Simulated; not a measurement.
Molecule: methoxy(dimethyl)borane, C₃H₉BO (charge 0, singlet). 
Coordinates optimised at B3LYP-D3(BJ)/def2-TZVP:
SMILES: CB(OC)C
```xyz
14

B     -0.4653     0.1366    -0.0361
C     -1.5713     1.2266    -0.2775
C     -0.8174    -1.3736     0.2646
O      0.8287     0.5603    -0.0990
C      1.9354    -0.3093     0.0975
H     -2.2102     0.9419    -1.1206
H     -1.1636     2.2191    -0.4719
H     -2.2408     1.2891     0.5874
H     -0.4065    -1.6934     1.2283
H     -0.3758    -2.0413    -0.4832
H     -1.8912    -1.5613     0.2835
H      2.8425     0.2838    -0.0068
H      1.9157    -0.7560     1.0943
H      1.9469    -1.1097    -0.6458
```
Charge 0, spin multiplicity 1.

Wanted: vertical triplet-singlet gap (E(triplet) - E(singlet); each state is the SCF solution reached for its spin), in kJ/mol. Cores are frozen in the correlated levels unless marked. UHF or UKS for open shells. No spin-orbit coupling. No relativistic terms. 

```
level                 program  vertical triplet-singlet gap (kJ/mol)
--------------------  -------  -------------------------------------
HF/aug-cc-pVDZ        unnamed                                  688.3
HF/aug-cc-pVTZ        unnamed                                  666.3
SVWN5/def2-TZVPD      unnamed                                  581.5
PBE/def2-TZVPD        unnamed                                  572.8
r2SCAN/def2-TZVPD     unnamed                                  587.2
B3LYP/def2-TZVPD      unnamed                                  612.2
CAM-B3LYP/def2-TZVPD  unnamed                                  635.9
wB97M-V/def2-TZVPD    unnamed                                  650.4
B2PLYP/def2-TZVPD     unnamed                                  636.0
MP2/aug-cc-pVDZ       unnamed                                  671.7
RI-MP2/aug-cc-pVTZ    unnamed                                  782.2
SCS-MP2/aug-cc-pVDZ   unnamed                                  682.7
CCSD/aug-cc-pVDZ      unnamed                                  668.3
CCSD(T)/aug-cc-pVDZ   unnamed                                  659.0
```
